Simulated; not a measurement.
Consider the formal exchange of groups at the Si–Si bond: `[SiH3][SiH]1CCS1` + `C=C(F)Br` → `C1CS[SiH2]1` + `F/C(Br)=C\[SiH3]`.

Gas-phase electronic energies from the program, PBE0-D4/def2-TZVP geometries. CBS: MP2 limit from def2 TZ/QZ plus the TZ coupled-cluster correction, frozen cores. DFT in def2-TZVPP. For Br outer-core shells are correlated without core-valence functions, which leaves a few kJ/mol of doubt a bond. Scalar relativity is left out up to krypton.

| level | ΔE (kcal/mol) |
| --- | --- |
| PBE0-D4 | 1.4 |
| B2PLYP | -1.8 |
| PBE | 1.5 |
| HF/def2-TZVPP | -3.0 |
| CCSD/def2-TZVPP | -1.3 |
| HF/def2-QZVPP | -3.2 |
| MP2/def2-QZVPP | -2.6 |
| MP2/CBS(def2) | -2.4 |

What does CCSD(T)/CBS give? (An estimate is asked.)

The program gave: -0.9 kcal/mol. The listed levels differ from it by 2.3, -0.9, 2.4, -2.1, -0.4, -2.3, -1.7, -1.5 kcal/mol.

Largest T1 diagnostic among the species: 0.012.

The D4 term adds +0.8 kcal/mol with B3LYP and +0.5 kcal/mol with PBE0; it sums over pairs of atoms, weighted by their polarisabilities, and B3LYP, whose exchange is more repulsive, gets the larger term.

B3LYP here is the variant with VWN-RPA as its local correlation; programs differ in this.

CCSD(T)/CBS has its own doubt, a few kJ/mol and more with outer-core shells, so smaller differences from it don't rank the levels.

Wall times of runs on species here (6 to 13 atoms): PBE0-D4/def2-TZVPP single point (4 runs), 2.3 to 5.5 s each; PBE0-D4/def2-TZVP vibrational analysis (2 runs), 2.6 to 3.6 min each. They ran on 2 to 4 threads of Arm Neoverse V1 or Intel Xeon Platinum 8488C (where recorded). Some hosts were shared with other jobs. The program was a development build.
